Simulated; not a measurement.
Input (RI-MP2/aug-cc-pV(Q+d)Z): A basis named .json is the Basis Set Exchange file of that set.

Input:
```yaml
crystal:
  periodic: [false, false, false]
  atoms:
    - {symbol: Cl, position_ang: [-1.43370246, -0.17800052, 0.01936132]}
    - {symbol: C, position_ang: [-0.00925733, 0.60505668, -0.02645622]}
    - {symbol: Cl, position_ang: [1.43849366, -0.13515052, -0.00566873]}
    - {symbol: H, position_ang: [-0.02590629, 1.69322759, -0.07403672]}
basis:
  gaussian:
    orbitals: aug-cc-pV_Q+d_Z.json
    fitting: {mean_field: def2-universal-jkfit, correlation: aug-cc-pVQZ-RIFIT.json}
total_charge: 1
magnetization: {spin_polarized: false}
correlation: {method: mp2, electrons: outside_noble_gas}
```

End of the output:

```
WARN dft: RAYON_NUM_THREADS=1 ignored (pool sized by the plan → 1); use --threads N
Functional definition: HF
integrals: 0.33 GiB planned
349 factors; integrals over basis functions are off by at most 3.8e0 eV
mean field: 0.76 GiB planned
mean field evaluation 1: about -26044.9309 eV, gradient 1.6e1 eV
mean field evaluation 2: about -26045.6437 eV, gradient 5.9e0 eV
mean field evaluation 4: about -26045.7713 eV, gradient 9.0e-1 eV
mean field evaluation 8: about -26045.7774 eV, gradient 2.0e-6 eV
mean field -26045.77741379 eV, -957.1646654947 hartree, gradient 2.0e-6 eV, S^2 0.000000; 0 other end points of the search recorded, 0 dependent functions left out
11 core orbitals not correlated
636 factors; their error is unknown
reference -26045.77741379 eV, -957.1646654947 hartree; 9, 9 occupied and 284, 284 virtual orbitals, 636 factors
second order -15.53371517 eV of doubles, -0.00000000 eV of singles
Total energy: -26061.31112896 eV, -957.7355189982 hartree
```
